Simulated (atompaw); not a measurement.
# PBEsol PAW (atompaw) dataset for cerium (Ce), scalar-relativistic all-electron reference.

cerium (Ce), PAW, made with atompaw 4.2.0.5 (PBEsol, scalar-relativistic). Core [Kr] 4d10 5s2, reference 4f1 5p6 5d1 6s0.5 6p0 (charge +1.5). Waves: 6s (bound): rc 3.00 bohr; 6s channel at 0.95 Ry: rc 3.00 bohr; 5p (bound): rc 3.00 bohr; 6p (bound, empty): rc 3.00 bohr; 5d (bound): rc 3.00 bohr; 5d channel at 0.55 Ry: rc 3.00 bohr; 4f (bound): rc 2.10 bohr; 4f channel at -0.75 Ry: rc 2.10 bohr. Local part: troulliermartins scheme with l = 4 at 1 Ry, radius 2.25 bohr. Core correction: smooth core density matched at 1.65 bohr. Augmentation charge: gaussian compensation charge, radius 2.40 bohr; PAW radius 3.00 bohr; waves and projectors: custom rrkj gramschmidtortho.

All-electron outer shells of the reference configuration (PBEsol, scalar-relativistic, ld1.x):

| shell | level (eV) | outermost node (bohr) | outermost maximum (bohr) |
| --- | --- | --- | --- |
| 4d | -119.68 | 0.31 | 0.66 |
| 5s | -49.86 | 0.75 | 1.37 |
| 5p | -32.43 | 0.81 | 1.55 |
| 4f | -14.67 | – | 0.71 |
| 5d | -11.62 | 0.92 | 2.10 |
| 6s | -11.02 | 1.80 | 3.45 |
| 6p | -7.64 | 2.10 | 4.22 |

Q: Does the generator finish with these settings?

A: No. atompaw 4.2.0.5 stopped with "atompaw: The overlap operator has at least one negative eigenvalue!": the overlap operator built from these waves and projectors is not positive definite.

Time and hardware: the atompaw run behind this lasted 7 s of wall time on one thread (processor not recorded).
